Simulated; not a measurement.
C2H5S (SMILES [CH2]SC), doublet, at a GFN2-xTB geometry.

The input:
Input:
```yaml
crystal:
  periodic: [false, false, false]
  atoms:
    - {symbol: C, position_ang: [0.00596101, 1.31810472, -0.60732876]}
    - {symbol: S, position_ang: [-0.17114785, 0.11511586, 0.58372680]}
    - {symbol: C, position_ang: [0.22202030, -1.37363243, -0.38519703]}
    - {symbol: H, position_ang: [0.71061926, 1.15790413, -1.39965789]}
    - {symbol: H, position_ang: [-0.22649668, 2.31627681, -0.29702164]}
    - {symbol: H, position_ang: [0.13226791, -2.22530445, 0.28055238]}
    - {symbol: H, position_ang: [-0.48349098, -1.45937936, -1.20603518]}
    - {symbol: H, position_ang: [1.23757816, -1.29818465, -0.76231178]}
basis:
  gaussian:
    orbitals: STO-3G
hamiltonian:
  xc: revpbe
magnetization: {spin_polarized: true, initial_magnetization: 1}
```

Question: Estimate the <S^2> that REVPBE/STO-3G returns for this input.

Answer: 0.752

Question: What is the computed number of basis functions (REVPBE/STO-3G)?

Answer: 24

Question: Give the total energy at the level REVPBE/STO-3G.

Answer: -471.895785 Ha
